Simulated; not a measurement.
A CCSD(T) single point on C$_{2}$H$_{6}$FNSSi, SMILES `FC(C=S)N[SiH3]`.

```yaml
crystal:
  periodic: [false, false, false]
  atoms:
    - {symbol: F, position_ang: [-1.092250, 1.298148, 0.961785]}
    - {symbol: C, position_ang: [-0.439693, 0.092577, 0.787750]}
    - {symbol: C, position_ang: [-1.312956, -1.057655, 1.210386]}
    - {symbol: S, position_ang: [-2.895023, -1.014862, 1.447300]}
    - {symbol: N, position_ang: [-0.017938, -0.110327, -0.543841]}
    - {symbol: Si, position_ang: [1.414990, 0.603763, -1.216344]}
    - {symbol: H, position_ang: [0.441864, 0.122517, 1.442464]}
    - {symbol: H, position_ang: [-0.747417, -1.987428, 1.306140]}
    - {symbol: H, position_ang: [-0.779844, -0.349061, -1.163157]}
    - {symbol: H, position_ang: [1.763535, -0.169866, -2.433237]}
    - {symbol: H, position_ang: [1.273555, 2.036859, -1.588096]}
    - {symbol: H, position_ang: [2.468076, 0.480238, -0.177150]}
basis:
  gaussian: {orbitals: def2-TZVPP}
correlation: {method: ccsd_t}
```

```sh
$ dft run in.yaml --threads 2 --pin off --events-out ev --progress --plain --max-ram 22528MiB --backend cuda --devices 0, --max-vram 18GiB
```

Log, shortened:

```
Functional definition: HF
1732 factors; integrals over basis functions are off by at most 1.1e-3 eV
mean field evaluation 1: about -25022.0750 eV, gradient 3.7e1 eV
mean field evaluation 2: about -25022.4121 eV, gradient 3.7e1 eV
mean field evaluation 4: about -25025.8905 eV, gradient 4.5e0 eV
mean field evaluation 8: about -25025.9642 eV, gradient 3.6e-1 eV
mean field -25025.96472677 eV, -919.6872405007 hartree, gradient 5.8e-6 eV, S^2 0.000000; 0 other end points of the search recorded, 0 dependent functions left out; unrestricted orbitals would lower it
14 core orbitals not correlated: weight in the atoms' cores, before any rotation towards them, 1.000 or more for the frozen orbitals, at most 0.000 for the correlated occupied ones
reference -25025.96472677 eV, -919.6872405007 hartree; 18, 18 occupied and 260, 260 virtual orbitals, 1732 factors
second order -29.28746028 eV of doubles, -0.00000000 eV of singles
cycle   1  -29.69152008 eV  change   -4.0e-1 eV  update   1.3e-1
cycle   2  -30.47098986 eV  change   -7.8e-1 eV  update   4.0e-2
cycle   3  -30.66283485 eV  change   -1.9e-1 eV  update   2.2e-2
cycle   4  -30.64441425 eV  change    1.8e-2 eV  update   5.9e-3
cycle   5  -30.64238999 eV  change    2.0e-3 eV  update   3.0e-3
cycle   6  -30.64390195 eV  change   -1.5e-3 eV  update   1.0e-3
cycle   7  -30.64376184 eV  change    1.4e-4 eV  update   4.1e-4
cycle   8  -30.64359487 eV  change    1.7e-4 eV  update   1.4e-4
cycle   9  -30.64369918 eV  change   -1.0e-4 eV  update   5.2e-5
cycle  10  -30.64371588 eV  change   -1.7e-5 eV  update   1.9e-5
perturbative correction -1.29644668 eV, -0.0476435367 hartree
Total energy: -25057.90488933 eV, -920.8610198248 hartree
```

It took 9.5 s on 2 threads of an AMD EPYC 7R13 on a shared host and a share of an NVIDIA H100 80 GB, with 1.1 GiB of host memory at the peak.

MP2 recovers 91.7 % of the CCSD(T) correlation energy and the triples give 4.1 %; T1 = 0.0139.
